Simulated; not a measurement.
`CC(I)CI` + H₂ → `CI` + `CCI` at 500 K and 1 bar (hydrogenolysis of a C–C bond).

Computed with an electronic-structure code on PBE0-D4/def2-TZVP structures; ΔE is electronic, products minus reactants. CBS: MP2 limit from def2 TZ/QZ plus the TZ coupled-cluster correction, frozen cores. This one scheme is used for every species. def2 core potentials past Kr. For I outer-core shells are correlated without core-valence functions, which leaves a few kJ/mol of doubt a bond. Each species was taken in one conformer, which may not be the lowest.

| species | CCSD(T)/CBS energy (Eh) | H − E (kJ/mol) | S (J/(mol·K)) |
| --- | --- | --- | --- |
| `CC(I)CI` | -712.66458 | 265.6 | 433.6 |
| H₂ | -1.17544 | 41.0 | 145.5 |
| `CI` | -337.29646 | 117.2 | 279.4 |
| `CCI` | -376.55933 | 201.4 | 333.6 |

H − E and S are ideal-gas, rigid-rotor, harmonic terms from PBE0-D4/def2-TZVP, for one conformer and one mirror image of each species. For small species the MP2-based limit differs from directly extrapolated CCSD(T) by up to some mEh (0.8 for H₂); such offsets cancel only in part. 1 Eh = 2625.50 kJ/mol, R = 8.31446 J/(mol·K).

Q: By hand: ΔE, ΔH, ΔS and ΔG.

A: ΔE = (-337.29646) + (-376.55933) − (-712.66458) − (-1.17544) = -0.01577 Eh = -41.4 kJ/mol. Δ(H − E) = 117.2 + 201.4 − 265.6 − 41.0 = 12.0, so ΔH = -29.4 kJ/mol. ΔS = 279.4 + 333.6 − 433.6 − 145.5 = 33.9 J/(mol·K). ΔG = -29.4 − 500 × (33.9)/1000 = -46.3 kJ/mol.

Q: By hand: the equilibrium constant, and the temperature at which ΔG would vanish if ΔH and ΔS stayed fixed.

A: log₁₀ K = −ΔG/(RT ln 10) = 4.8. ΔH and −TΔS have one sign here, so there is no such temperature.

TΔS isn't small against ΔH here. A doubt of 5 kJ/mol in ΔE shifts log₁₀ K by 0.5 here. Other conformers and mirror images would add mixing entropy, several J/(mol·K) or more a flexible species. These are equilibria of isolated gas molecules and say nothing of rates. Largest T1 diagnostic: 0.009 (customary marks: 0.02 for closed shells, 0.045 for open ones).

Wall-clock times of runs on species here (2 to 11 atoms): PBE0-D4/def2-TZVP relaxation (4 runs), 0.15 to 16 s each on 2 to 4 threads, plus one NVIDIA H100 GPU for one of the runs; PBE0-D4/def2-TZVP vibrational analysis (4 runs), 0.15 s to 2.3 min each on 2 to 4 threads, plus one NVIDIA H100 GPU for one of the runs. They ran on various AMD EPYC and Arm Neoverse processors (where recorded). Some hosts and some GPUs were shared, and the program was a development build.
